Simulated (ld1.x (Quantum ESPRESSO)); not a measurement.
# Plane-wave convergence, TM potential for Br

- Element: bromine
- Generator: ld1.x (Quantum ESPRESSO) 7.5
- Type: norm-conserving Troullier–Martins (Kleinman–Bylander form)
- Functional: PBE
- Relativity: scalar-relativistic
- Frozen core: [Ne]
- Valence charge: 25
- Reference configuration: 3s2 3p6 3d10 4s2 4p4 (charge +1)
- Partial waves: 3s (bound): rc 0.70 bohr; 3p (bound): rc 0.65 bohr; 3d (bound): rc 0.95 bohr
- Local potential: all-electron potential smoothed inside 0.50 bohr (lloc = -2)
- Core correction: a·sin(br)/r model core, default radius (core density twice the valence density)

Occupied shells without a wave of their own: 4p, 4s. They enter only through the test configuration that unscreens the potential, and ld1.x also counts them in the model core charge.

The pseudo-atom Hamiltonian at the reference potential is diagonalised in spherical Bessel functions j_l(qr) that vanish at 20 bohr, with q² up to the cutoff. All-electron valence levels (Ry): 3s -18.3226, 4s -2.2340, 3p -13.5756, 4p -1.2841, 3d -5.7268.

Question: How do the lowest levels (Ry) of each channel move with the cutoff, and are there ghosts?

Answer:

| cutoff (Ry) | s #1 | s #2 | s #3 | p #1 | p #2 | p #3 | d #1 | f #1 | Σ f·Δε (mRy) |
| --- | --- | --- | --- | --- | --- | --- | --- | --- | --- |
| 8 | -12.2185 | -1.1991 | -0.2659 | -3.1556 | -0.3876 | -0.1196 | -0.3345 | -0.0480 | 134489.6 |
| 15 | -15.5567 | -1.6819 | -0.3355 | -5.6242 | -0.5719 | -0.1527 | -0.4584 | -0.0480 | 110060.1 |
| 25 | -17.3031 | -2.0807 | -0.3900 | -8.2761 | -0.7738 | -0.1839 | -0.6585 | -0.0480 | 87049.1 |
| 35 | -17.6302 | -2.2398 | -0.4126 | -10.2804 | -0.9381 | -0.2067 | -0.8975 | -0.0480 | 71003.8 |
| 50 | -17.6579 | -2.2851 | -0.4199 | -11.9875 | -1.0958 | -0.2269 | -1.3523 | -0.0480 | 55436.3 |
| 70 | -17.8209 | -2.2868 | -0.4202 | -13.0556 | -1.2139 | -0.2413 | -2.0297 | -0.0480 | 41452.1 |
| 100 | -18.1133 | -2.2975 | -0.4211 | -13.5138 | -1.2792 | -0.2491 | -3.2558 | -0.0480 | 25574.1 |
| 140 | -18.2776 | -2.3039 | -0.4217 | -13.5608 | -1.2905 | -0.2505 | -4.7928 | -0.0480 | 9535.3 |
| 180 | -18.2914 | -2.3044 | -0.4217 | -13.5626 | -1.2911 | -0.2506 | -5.4842 | -0.0480 | 2579.9 |
| 260 | -18.3073 | -2.3111 | -0.4228 | -13.5740 | -1.2913 | -0.2506 | -5.7208 | -0.0480 | 99.8 |
| 400 | -18.3216 | -2.3142 | -0.4232 | -13.5758 | -1.2914 | -0.2506 | -5.7262 | -0.0480 | 0.0 |

Result: no extra level below or beside the all-electron valence levels (s, p, d, f tested); 10 mRy is reached at over 300 Ry and 1 mRy at over 300 Ry.

The potential misses its own reference levels by up to 1.1 eV, so it is not fit for use. ld1.x takes every shell without a wave as core, so the model core holds the 4p, 4s electrons as well and exchange and correlation see them twice. This cancels in the reference configuration, but the file is broken for other ones, and its errors say nothing about a proper core correction. Its largest configuration-test error is -879 meV.

Timing: the calculation behind this took 3.5 s (wall time) on one thread (processor not recorded).
